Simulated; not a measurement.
`C[CH](O)[GaH2]` + NH₃ → `[NH2][GaH2]` + `CCO` at 700 K and 1 bar (ligand exchange at a Ga–C bond).

Isolated molecules relaxed with PBE0-D4/def2-TZVP; ΔE leaves out vibrations. CCSD(T)/CBS is the MP2 limit (def2-TZVPP, def2-QZVPP) plus CCSD(T) − MP2 in def2-TZVPP, frozen cores. This one scheme is used for every species. For Ga outer-core shells are correlated without core-valence functions, which leaves a few kJ/mol of doubt a bond. Scalar relativity is left out up to krypton. One conformer a species, not always the lowest. Close contacts that the SMILES don't draw, and that count in the energies: Ga···O 2.32 Å in `C[CH](O)[GaH2]`.

| species | CCSD(T)/CBS energy (Eh) | H − E (kJ/mol) | S (J/(mol·K)) |
| --- | --- | --- | --- |
| `C[CH](O)[GaH2]` | -2079.39695 | 292.9 | 448.7 |
| NH₃ | -56.50880 | 116.9 | 226.5 |
| `[NH2][GaH2]` | -1981.05479 | 148.0 | 331.7 |
| `CCO` | -154.88256 | 262.0 | 346.5 |

H − E and S are ideal-gas, rigid-rotor, harmonic terms from PBE0-D4/def2-TZVP, for one conformer and one mirror image of each species. 1 Eh = 2625.50 kJ/mol, R = 8.31446 J/(mol·K).

**Question.** By hand: ΔE, ΔH, ΔS and ΔG.

**Answer.** ΔE = (-1981.05479) + (-154.88256) − (-2079.39695) − (-56.50880) = -0.03160 Eh = -83.0 kJ/mol. Δ(H − E) = 148.0 + 262.0 − 292.9 − 116.9 = 0.2, so ΔH = -82.8 kJ/mol. ΔS = 331.7 + 346.5 − 448.7 − 226.5 = 3.0 J/(mol·K). ΔG = -82.8 − 700 × (3.0)/1000 = -84.9 kJ/mol.

**Question.** By hand: the equilibrium constant, and the temperature at which ΔG would vanish if ΔH and ΔS stayed fixed.

**Answer.** log₁₀ K = −ΔG/(RT ln 10) = 6.3. ΔH and −TΔS have one sign here, so there is no such temperature. One of them is within its doubt of zero, so this could turn.

The number of gas molecules stays the same, so ΔS is small and ΔH decides. A doubt of 5 kJ/mol in ΔE shifts log₁₀ K by 0.4 here. Other conformers and mirror images would add mixing entropy, several J/(mol·K) or more a flexible species. These are equilibria of isolated gas molecules and say nothing of rates. Largest T1 diagnostic: 0.014 (customary marks: 0.02 for closed shells, 0.045 for open ones).

Wall times of runs on species here (4 to 11 atoms): PBE0-D4/def2-TZVPP single point (4 runs), 0.45 to 4.1 s each on 2 to 4 threads; PBE0-D4/def2-TZVP relaxation (4 runs), 2.3 to 58 s each on 2 to 4 threads, plus one NVIDIA H100 GPU for one of the runs; MP2/def2-QZVPP single point (2 runs), 8.5 to 15 s each on 2 threads, plus one NVIDIA H100 GPU for one of the runs; PBE0-D4/def2-TZVP vibrational analysis (4 runs), 7.5 to 75 s each on 2 to 4 threads, plus one NVIDIA H100 GPU for one of the runs. They ran on AMD EPYC 7R13 or AMD EPYC 9R45 (where recorded). Some hosts and some GPUs were shared, so the times are rough. The program was a development build.
